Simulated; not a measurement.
Species: platinum atom, Pt, charge 0, multiplicity 3.

Wanted: singlet-triplet gap (E(singlet) - E(triplet); the singlet is one closed-shell determinant, which may describe it poorly; each state is the SCF solution reached for its spin; for the singlet the Hartree-Fock reference is unstable and T1 is 0.005), in kcal/mol. Correlated levels leave the core frozen; radicals and triplets are spin-unrestricted; no spin-orbit term is included. The frozen core is the preceding noble-gas configuration, with the filled d and f shells of earlier blocks. Past Kr the def2 sets carry scalar-relativistic core potentials. CBS marks a two-point X^-3 extrapolation of the correlation energy; Hartree-Fock from the larger set. The bracket is a focal-point correction in the basis named.

| level | program | singlet-triplet gap (kcal/mol) |
|---|---|---|
| HF/def2-SVPD | unnamed code | 22.9 |
| HF/def2-TZVPPD | unnamed code | 23.8 |
| SVWN5/def2-TZVPD | unnamed code | … |
| PBE/def2-TZVPD | unnamed code | … |
| BHLYP/def2-TZVPD | unnamed code | … |
| CAM-B3LYP/def2-TZVPD | unnamed code | 9.9 |
| wB97M-V/def2-TZVPD | unnamed code | … |
| wB97X-V/def2-TZVPD | unnamed code | 5.5 |
| B2PLYP/def2-TZVPD | unnamed code | 9.4 |
| MP2/def2-SVPD | unnamed code | 9.8 |
| MP2/def2-TZVPPD | unnamed code | 4.8 |
| MP2/CBS(def2-TZVPPD,def2-QZVPPD) | unnamed code | 3.6 |
| RI-MP2/CBS(def2-TZVPPD,def2-QZVPPD) | unnamed code | 3.6 |
| CCSD/def2-SVPD | unnamed code | 13.1 |
| CCSD/def2-QZVPPD | unnamed code | 10.4 |
| CCSD/CBS(def2-TZVPPD,def2-QZVPPD) | unnamed code | 10.3 |
| CCSD(T)/def2-TZVPPD | unnamed code | … |
| CCSD(T)/def2-QZVPPD | unnamed code | 7.8 |
| RI-MP2/CBS(def2-TZVPPD,def2-QZVPPD)+[CCSD(T)-MP2]/def2-SVPD | unnamed code | 5.0 |
| CCSD(T)/CBS(def2-TZVPPD,def2-QZVPPD) | unnamed code | 7.5 |

Problem. What belongs in the gaps?

Solution. 
- SVWN5/def2-TZVPD, singlet-triplet gap (kcal/mol): 9.0
- PBE/def2-TZVPD, singlet-triplet gap (kcal/mol): 10.7
- BHLYP/def2-TZVPD, singlet-triplet gap (kcal/mol): 11.6
- wB97M-V/def2-TZVPD, singlet-triplet gap (kcal/mol): 4.3
- CCSD(T)/def2-TZVPPD, singlet-triplet gap (kcal/mol): 8.1

The program is a first-principles code.
